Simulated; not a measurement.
Task: All-electron atom: Am in [Rn] 5f6 6d2 7s1 (not the ground configuration). All-electron calculation, scalar-relativistic Kohn-Sham, PBE, spin-unpolarised, spherical densities, finite nucleus; Fermi nuclear charge, rms radius 5.9048 fm. Program: a radial shooting solver on a logarithmic mesh with Libxc functionals. Some entries of the table are withheld. Estimate them.

| orbital | occ. | eigenvalue (Ry) | <1/r> (bohr^-1) | <r^2> (bohr^2) |
|---|---|---|---|---|
| 1s | 2 | (1) | 130.0 | 0.0002390 |
| 2s | 2 | -1745.157 | 30.67 | 0.003554 |
| 2p | 6 | -1434.204 | 25.17 | 0.003231 |
| 3s | 2 | -445.3876 | 11.27 | 0.02276 |
| 3p | 6 | -359.6886 | 9.738 | 0.02471 |
| 3d | 10 | -288.7209 | 9.000 | 0.02063 |
| 4s | 2 | -115.7677 | 4.932 | 0.1043 |
| 4p | 6 | (2) | 4.305 | 0.1227 |
| 4d | 10 | -60.82056 | 3.888 | 0.1333 |
| 4f | 14 | -32.70031 | 3.549 | 0.1300 |
| 5s | 2 | -26.19874 | 2.249 | 0.4380 |
| 5p | 6 | (3) | 1.933 | (4) |
| 5d | 10 | -8.44722 | 1.614 | 0.7669 |
| 6s | 2 | -3.90045 | 0.9615 | 2.113 |
| 6p | 6 | -1.80907 | 0.7528 | (5) |
| 5f | 6 | -0.38554 | 1.047 | 2.072 |
| 7s | 1 | -0.30585 | 0.3153 | 17.90 |
| 6d | 2 | -0.12558 | 0.3941 | 14.13 |

Result: 
(1) 1s eigenvalue (Ry): -9216.983
(2) 4p eigenvalue (Ry): -87.79298
(3) 5p eigenvalue (Ry): -17.40195
(4) 5p <r^2> (bohr^2): 0.5590
(5) 6p <r^2> (bohr^2): 3.327

The run behind this needed 0.2 s on one thread (processor not recorded).
